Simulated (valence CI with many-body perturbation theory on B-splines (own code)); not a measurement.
**E1 line list for Lv⁸⁴⁺**

Method: relativistic CI+MBPT: four valence electrons over a frozen Dirac-Fock core [Ar] 3d10, a basis of 11 s, 11 p, 10 d, 8 f, 5 g, 2 h functions for each j, with the one-electron correlation potential Σ1, the two-electron term Σ2, the three-electron term Σ3, Breit, model QED; selected CI, second order for the rest, scaled by the run's own slope (own B-spline code, finite nucleus).

The last digits are not significant, and no measured levels were compared; by estimate large intervals hold to a few tenths of a per cent, small ones and those within an open d or f shell to about a per cent. Among the levels kept, up to 450 cm⁻¹ of a level comes from second order outside the variational space, and about a tenth of that is noise between levels of different J, which matters for small intervals. The list stops below the first excitations out of the core. The start configuration was taken from a lighter ion of the sequence.

Lines 101 to 150 of 600 in falling wavelength, among levels below 3405.2 eV, chosen from the strongest by gf and those to the six lowest levels. Wavelengths and rates use the calculated energies. Electric multipoles are in the length gauge with retardation, E1 and E2 with the static RPA response of the core. Weak lines are less certain than strong ones. Lines between different terms over intervals too small for the method are left out, as are lines whose strength nearly cancels. The highest levels of a list are the least certain.

Levels are named by their leading jj configuration (3d3/2^4 stands for four electrons in 3d with j = 3/2), which in mixed levels can hold well under half, so a name can repeat and another be missing. Letters in brackets count levels of one name in rising energy.

```csv
λ vac (nm),Upper,Lower,A (s⁻¹),S (a.u.)
5.298,(4s 4p1/2 4p3/2 4d5/2) J=1 [b],(4s^2 4p3/2 4d5/2) J=2,3.51e+10,7.73e-03
5.292,(4p1/2^2 4p3/2 4d5/2) J=4,(4s 4p1/2 4p3/2 4d5/2) J=3 [a],9.70e+09,6.38e-03
5.275,(4p1/2^2 4p3/2^2) J=0,(4s 4p1/2 4p3/2^2) J=1 [a],1.24e+11,8.98e-03
5.241,(4p1/2^2 4p3/2 4d5/2) J=2,(4s 4p1/2 4p3/2 4d5/2) J=3 [b],9.51e+10,3.38e-02
5.231,(4p1/2^2 4p3/2 4d5/2) J=3,(4s 4p1/2 4p3/2 4d5/2) J=4 [c],8.45e+10,4.18e-02
5.216,(4s 4p1/2^2 4p3/2) J=1,(4s^2 4p1/2 4p3/2) J=2,1.33e+11,2.79e-02
5.216,(4s 4p1/2 4p3/2^2) J=1 [a],(4s^2 4p3/2^2) J=2,6.02e+10,1.27e-02
5.204,(4s 4p1/2 4p3/2^2) J=2 [b],(4s^2 4p3/2^2) J=2,7.87e+10,2.74e-02
5.182,(4s 4p1/2 4p3/2 4d5/2) J=3 [c],(4s^2 4p3/2 4d5/2) J=4,8.24e+10,3.96e-02
5.157,(4s 4p1/2 4p3/2 4d3/2) J=1 [d],(4s^2 4p3/2 4d3/2) J=0,1.71e+10,3.48e-03
5.135,(4s 4p1/2 4p3/2^2) J=1 [b],(4s^2 4p3/2^2) J=2,4.29e+10,8.61e-03
5.119,(4s 4p1/2 4p3/2 4d3/2) J=2 [d],(4s^2 4p3/2 4d3/2) J=1,5.44e+09,1.80e-03
5.099,(4p1/2^2 4p3/2 4d5/2) J=1,(4s 4p1/2 4p3/2 4d5/2) J=1 [b],1.01e+10,1.99e-03
5.095,(4s 4p1/2 4p3/2 4d5/2) J=4 [c],(4s^2 4p3/2 4d5/2) J=4,3.09e+10,1.81e-02
5.085,(4s 4p1/2 4p3/2 4d3/2) J=2 [d],(4s^2 4p3/2 4d3/2) J=3,8.99e+10,2.92e-02
5.075,(4p1/2^2 4p3/2 4d5/2) J=2,(4s 4p1/2 4p3/2 4d5/2) J=3 [a],4.88e+10,1.58e-02
5.075,(4p1/2^2 4p3/2^2) J=2,(4s 4p1/2 4p3/2^2) J=3,1.53e+11,4.94e-02
5.072,(4s 4p1/2 4p3/2 4d3/2) J=1 [d],(4s^2 4p3/2 4d3/2) J=2,6.47e+10,1.25e-02
5.069,(4s 4p1/2^2 4p3/2) J=1,(4s^2 4p1/2 4p3/2) J=1,4.02e+10,7.75e-03
5.055,(4s 4p1/2 4p3/2 4d3/2) J=0 [b],(4s^2 4p3/2 4d3/2) J=1,8.68e+10,5.53e-03
5.054,(4p1/2^2 4p3/2 4d5/2) J=4,(4s 4p1/2 4p3/2 4d5/2) J=5,1.50e+11,8.61e-02
5.049,(4s 4p1/2 4d3/2^2) J=2 [a],(4s 4p1/2 4p3/2 4d3/2) J=2 [d],7.19e+09,2.28e-03
5.043,(4s 4p1/2 4p3/2 4d5/2) J=1 [c],(4s^2 4p3/2 4d5/2) J=2,7.87e+09,1.49e-03
5.009,(4s 4p1/2 4d3/2^2) J=2 [a],(4s 4p1/2 4p3/2 4d3/2) J=1 [d],6.65e+09,2.06e-03
5.004,(4p1/2^2 4p3/2 4d3/2) J=3,(4s 4p1/2 4p3/2 4d3/2) J=4,1.72e+11,7.44e-02
4.995,(4s 4p1/2 4p3/2 4d5/2) J=2 [c],(4s^2 4p3/2 4d5/2) J=2,6.36e+09,1.96e-03
4.994,(4p1/2^2 4p3/2 4d5/2) J=3,(4s 4p1/2 4p3/2 4d5/2) J=4 [b],5.75e+10,2.47e-02
4.961,(4s 4p1/2 4p3/2 4d5/2) J=3 [d],(4s^2 4p3/2 4d5/2) J=2,6.55e+09,2.76e-03
4.934,(4p1/2^2 4p3/2 4d3/2) J=2,(4s 4p1/2 4p3/2 4d3/2) J=3 [a],1.15e+11,3.42e-02
4.901,(4p1/2^2 4p3/2 4d5/2) J=3,(4s 4p1/2 4p3/2 4d5/2) J=3 [b],1.87e+10,7.59e-03
4.880,(4p1/2^2 4p3/2 4d5/2) J=1,(4s 4p1/2 4p3/2 4d5/2) J=2 [b],2.30e+10,3.95e-03
4.870,(4p1/2^2 4p3/2 4d5/2) J=2,(4s 4p1/2 4p3/2 4d5/2) J=2 [a],1.42e+10,4.04e-03
4.868,(4s 4p1/2 4d3/2 4d5/2) J=3,(4s 4p1/2 4p3/2 4d5/2) J=2 [c],8.52e+09,3.40e-03
4.848,(4s 4p1/2 4d3/2 4d5/2) J=4,(4s 4p1/2 4p3/2 4d5/2) J=3 [d],5.04e+09,2.55e-03
4.809,(4p1/2^2 4p3/2 4d3/2) J=2,(4s 4p1/2 4p3/2 4d3/2) J=1 [a],2.20e+10,6.03e-03
4.756,(4p1/2^2 4p3/2 4d5/2) J=3,(4s 4p1/2 4p3/2 4d5/2) J=3 [a],1.80e+10,6.69e-03
4.739,(4s 4p1/2 4d3/2 4d5/2) J=2,(4s 4p1/2 4p3/2 4d5/2) J=1 [c],5.65e+09,1.48e-03
4.723,(4p1/2^2 4p3/2^2) J=2,(4s 4p1/2 4p3/2^2) J=2 [a],4.96e+10,1.29e-02
4.708,(4s 4p1/2 4p3/2 4d3/2) J=2 [a],(4s 4p1/2 4p3/2^2) J=2 [b],1.61e+10,4.16e-03
4.707,(4s 4p1/2 4p3/2 4d3/2) J=0 [a],(4s 4p1/2 4p3/2^2) J=1 [a],9.82e+10,5.06e-03
4.698,(4s 4p1/2 4p3/2 4d3/2) J=2 [a],(4s 4p1/2 4p3/2^2) J=1 [a],1.86e+10,4.77e-03
4.697,(4s 4p1/2 4d3/2 4d5/2) J=1,(4s 4p1/2 4p3/2 4d5/2) J=2 [c],1.91e+10,2.92e-03
4.693,(4s 4p1/2 4d3/2^2) J=3,(4s 4p1/2 4p3/2 4d3/2) J=2 [d],4.56e+09,1.63e-03
4.686,(4p1/2^2 4p3/2 4d3/2) J=0,(4s 4p1/2 4p3/2 4d3/2) J=1 [a],1.21e+11,6.13e-03
4.681,(4p1/2^2 4p3/2 4d5/2) J=4,(4s 4p1/2 4p3/2 4d5/2) J=4 [a],5.90e+10,2.69e-02
4.655,(4s 4p1/2 4d3/2 4d5/2) J=1,(4s 4p1/2 4p3/2 4d5/2) J=1 [c],1.75e+10,2.62e-03
4.615,(4p1/2^2 4p3/2 4d3/2) J=1,(4s 4p1/2 4p3/2 4d3/2) J=2 [a],1.09e+11,1.59e-02
4.611,(4s 4p1/2 4p3/2 4d3/2) J=3 [a],(4s 4p1/2 4p3/2^2) J=2 [b],1.53e+10,5.19e-03
4.607,(4p1/2^2 4p3/2 4d3/2) J=1,(4s 4p1/2 4p3/2 4d3/2) J=0 [a],3.91e+10,5.66e-03
4.595,(4p1/2^2 4p3/2 4d3/2) J=3,(4s 4p1/2 4p3/2 4d3/2) J=2 [a],1.39e+10,4.67e-03
```

Run time: the calculation behind this needed 2.3 min of wall time on one thread of AMD EPYC 7R43 (Zen 3). The host was shared, so the time is rough.
